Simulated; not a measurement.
Values are calculated unless marked as measured or tabulated.
Effect of the nuclear size on the nobelium ion No+, [Rn] 5f14 7s1. Level of theory: Dirac Kohn-Sham, BLYP, spin-unpolarised, spherical densities, finite nucleus; Fermi nuclear charge, rms radius 5.9 fm (a radial shooting solver on a logarithmic mesh with Libxc functionals). The rms radius is varied about that value; shifts are against it.

rms radius (fm)  total energy shift (eV)  density at nucleus (e/bohr^3)  1s1/2 shift (meV)  2s1/2 shift (meV)  5p1/2 shift (meV)  6s1/2 shift (meV)  6p1/2 shift (meV)  7s1/2 shift (meV)  7p1/2 (empty) shift (meV)
4.9846                              -282                      1.639e+07            -105000             -19900              -39.9              -72.1              -4.34              -5.77                      0.621
5.6629                             -74.2                      1.493e+07             -27700              -5230              -10.5              -18.9              -1.15              -1.51                      0.163
5.8989                                 0                       1.45e+07              0.000              0.000              0.000              0.000              0.000              0.000                      0.000
6.3413                               141                      1.375e+07              52800               9950               20.1               36.0               2.19               2.88                     -0.309
6.4947                               191                      1.352e+07              71300              13400               27.2               48.6               2.97               3.89                     -0.417

Slopes of the eigenvalues against <r^2> in GHz/fm^2, as finite differences over the two radii next to the reference (eigenvalue slopes, not the field-shift constants of lines): 1s1/2 2390000, 2s1/2 451000, 5p1/2 908, 6s1/2 1630, 6p1/2 99.1, 7s1/2 131, 7p1/2 (empty) -14.0.

Time and hardware: 5 timed runs behind this took 0.2 s of wall time each, on one thread (processor not recorded).
